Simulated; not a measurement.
Results of a calculation; reference values are marked as such.
Q: Isoelectronic series with 87 electrons, all held in the configuration [Rn] 7s1, which need not be the ground one along the series. Code: a radial shooting solver on a logarithmic mesh with Libxc functionals. Model: scalar-relativistic Kohn-Sham, PBEsol, spin-polarised, spherical densities, point nucleus; open shells are filled with parallel spins first (spin-orbit coupling, left out, can overturn this in heavy ions). Total energies (hartree) and mean radii <r> (bohr):

ion    E (hartree)  7s up  6p down  6p up  6s down
Fr     -24252.4260  5.387    2.250  2.267    1.760
Ra+    -24967.8117  4.246    2.074  2.089    1.670
Th3+   -26439.6195  3.287    1.820  1.831    1.519
Pa4+   -27196.3768  3.005    1.723  1.732    1.454
U5+    -27967.2847  2.782    1.639  1.647    1.396
Np6+   -28752.5456  2.600    1.565  1.572    1.343
Pu7+   -29552.3754  2.447    1.499  1.506    1.294
Am8+   -30367.0030  2.315    1.440  1.446    1.249
Cm9+   -31196.6718  2.200    1.387  1.392    1.208
Bk10+  -32041.6396  2.098    1.338  1.343    1.169
Cf11+  -32902.1804  2.007    1.293  1.297    1.133

Estimate the row of Ac2+.

A: E (hartree) -25696.8230; 7s up 3.669; 6p down 1.935; 6p up 1.947; 6s down 1.590.

Cost: 12 timed runs behind this took 0.35 to 0.4 s of wall time each (median 0.36 s), on one thread (processor not recorded).
